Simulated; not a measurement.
Values are calculated unless marked as measured or tabulated.
Species: Db0.5+. Configuration: [Rn] 5f14 6d1.5 7s2 7p1 (fractional occupations, a model configuration).

Code: a radial shooting solver on a logarithmic mesh with Libxc functionals. Model: Dirac Kohn-Sham, PBE, spin-unpolarised, spherical densities, finite nucleus; open shells are shared between the two j in proportion to 2j + 1; Fermi nuclear charge, rms radius 5.96 fm (estimated from 0.836 A^(1/3) + 0.57 fm).

Energy parts (eV):
total: -1080808.56
kinetic: 1445544.02
electron-nucleus: -2902758.31
Hartree: 393192.71
exchange-correlation: -16786.97

Orbitals (lengths in bohr, moments of r in powers of bohr; <r^-3> diverges for s and p1/2):
orbital      occ.  eigenvalue (eV)  <r^-3>       <r^4>
1s1/2           2        -161082.3       -   9.346e-08
2s1/2           2        -31742.90       -  0.00001173
2p1/2           2        -30822.40       -   6.344e-06
2p3/2           4        -23250.95   57770  0.00001576
3s1/2           2        -8344.653       -   0.0004183
3p1/2           2        -7906.100       -   0.0003433
3p3/2           4        -6102.740   15220   0.0006625
3d3/2           4        -5415.167    2743   0.0004048
3d5/2           6        -5083.251    1929   0.0004822
4s1/2           2        -2292.506       -    0.007998
4p1/2           2        -2083.505       -    0.007838
4p3/2           4        -1583.394    4316     0.01391
4d3/2           4        -1255.764   751.3     0.01356
4d5/2           6        -1169.858   511.0     0.01568
4f5/2           6        -738.3855   135.6     0.01373
4f7/2           8        -713.8537   124.3     0.01470
5s1/2           2        -554.3793       -      0.1240
5p1/2           2        -464.9405       -      0.1396
5p3/2           4        -329.8325    1157      0.2509
5d3/2           4        -199.2799   176.3      0.3638
5d5/2           6        -179.5971   117.2      0.4290
6s1/2           2         -90.4930       -       2.728
6p1/2           2         -62.0112       -       4.080
6p3/2           4         -39.1339   180.5       9.072
5f5/2           6         -32.2785   19.32       1.668
5f7/2           8         -28.9407   17.21       1.914
7s1/2           2         -11.3527       -       137.5
6d3/2         0.6          -9.6487   13.12       56.12
6d5/2         0.9          -8.2617   7.955       76.57
7p1/2    0.333333          -6.2929       -       349.3
7p3/2    0.666667          -4.3597   15.25       810.9

The highest occupied level is 7p3/2 at -4.360 eV. The electron density at the nucleus is 1.878e+07 e/bohr^3. Summed over all electrons, <r^2> = 89.23 bohr^2, which gives a Langevin (diamagnetic) susceptibility term of -70.7 x 10^-6 cm^3/mol. The density falls to 0.001 e/bohr^3 at r = 4.99 bohr.

The calculation behind this took 0.31 s of wall time on one thread (processor not recorded).
